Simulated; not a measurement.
Values are calculated unless marked as measured or tabulated.
Hs, 108 electrons, occupied as [Rn] 5f14 6d6 7s2 (the NIST ground configuration). Level of theory: scalar-relativistic Kohn-Sham, SCAN, spin-unpolarised, spherical densities, finite nucleus; meta-GGA in the generalised Kohn-Sham scheme; Fermi nuclear charge, rms radius 5.97 fm (estimated from 0.836 A^(1/3) + 0.57 fm) (a radial shooting solver on a logarithmic mesh with Libxc functionals).

X-ray form factor f0, the Fourier transform of the density (f0(0) = 108):

| sin(theta)/lambda (1/angstrom) | f0 (electrons) |
|---|---|
| 0.05 | 106.537 |
| 0.1 | 102.731 |
| 0.15 | 97.753 |
| 0.2 | 92.509 |
| 0.25 | 87.416 |
| 0.3 | 82.597 |
| 0.4 | 73.849 |
| 0.5 | 66.291 |
| 0.6 | 59.869 |
| 0.8 | 49.876 |
| 1 | 42.670 |
| 1.25 | 36.138 |
| 1.5 | 31.154 |
| 2 | 23.320 |

Timing: the calculation behind this took 0.23 s (wall time) on one thread (processor not recorded).
